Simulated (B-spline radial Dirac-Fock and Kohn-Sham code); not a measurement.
How the binding energies of Th⁷⁶⁺ add up

System: the Th⁷⁶⁺ ion, [Ne] 3s2 3p2; nuclear rms radius 5.7848 fm (A = 232).

The computed values come from a radial atomic solver: Dirac-Fock ΔSCF + Breit + QED. No correlation. Energies are counted from the vacuum level.

All terms are in eV, carry their sign (relaxation lowers the binding energy) and add up to the binding energy; ⟨r⟩ is the mean radius of the orbital in the initial state.

| subshell | −ε (Koopmans) | relaxation | Breit | QED | binding energy | ⟨r⟩ (bohr) |
| --- | --- | --- | --- | --- | --- | --- |
| K (1s) | 117614.2 | -33.60 | -435.43 | -237.62 | 116907.5 | 0.014 |
| L1 (2s) | 27462.2 | -5.87 | -52.50 | -39.93 | 27363.9 | 0.058 |
| L2 (2p1/2) | 26760.0 | -8.97 | -86.71 | -3.18 | 26661.2 | 0.047 |
| L3 (2p3/2) | 23237.0 | -6.10 | -44.93 | -5.54 | 23180.5 | 0.057 |
| M1 (3s) | 11056.4 | -0.57 | -13.21 | -10.94 | 11031.6 | 0.142 |
| M2,3 (3p) | 10191.2 | -0.58 | -14.31 | -1.75 | 10174.6 | 0.146 |

For the deepest level, K (1s), the Breit terms make up -0.372 % of the binding energy, QED -0.203 % and orbital relaxation -0.029 %.

Spin-orbit splittings: 2p 3480.7 eV.

Going to the tabulated ground configuration of the next ion removes an electron from M2,3 (3p), computed at 10174.6 eV. NIST lists 10790 ± 110 eV as the ionisation energy of this species (theoretical), +615.43 eV from the computed value. Where a p, d or f shell is open in either ion the computed value averages over both j values and all terms, while the table refers to the lowest levels; that difference holds spin-orbit splitting (largest in heavy or highly charged ions), term energies where several electrons share open shells, and correlation, and it can reach 10 % or more.
